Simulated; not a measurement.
Frontier orbitals of `O[Si]1(F)CS1`.

Total charge 0; spin multiplicity 1. The structure was optimised at the PBE0-D4/def2-TZVP level. It is one conformer, not always the lowest. Basis def2-TZVPP.

| functional | HOMO (eV) | LUMO (eV) | gap (eV) |
| --- | --- | --- | --- |
| LDA (SPW92) | -6.29 | -1.53 | 4.76 |
| PBE | -6.16 | -1.32 | 4.84 |
| revPBE | -6.10 | -1.22 | 4.88 |
| BLYP | -5.98 | -1.23 | 4.75 |
| r2SCAN | -6.42 | -1.01 | 5.41 |
| PBE0 | -7.41 | -0.35 | 7.06 |
| r2SCAN0 | -7.58 | -0.15 | 7.43 |
| BHLYP | -8.49 | 0.58 | 9.07 |
| ωB97X-V | -9.77 | 1.80 | 11.57 |
| ωB97M-V | -9.59 | 1.52 | 11.11 |

A quarter of exact exchange (PBE0) shifts PBE's HOMO by −1.25 eV and its LUMO by +0.97 eV; full exchange at long range (ωB97M-V) shifts them by −3.43 and +2.84 eV. The gap opens from 4.84 to 11.11 eV, since occupied levels lose self-interaction and empty ones feel all the electrons. A positive LUMO is unbound and depends on the basis.

Wall-clock times of runs on this molecule (8 atoms): PBE0-D4/def2-TZVPP single point, 3.9 s; PBE0-D4/def2-TZVP vibrational analysis, 2.7 min. They ran on 2 threads of Arm Neoverse V2. The hosts were shared with other jobs. The program was a development build.
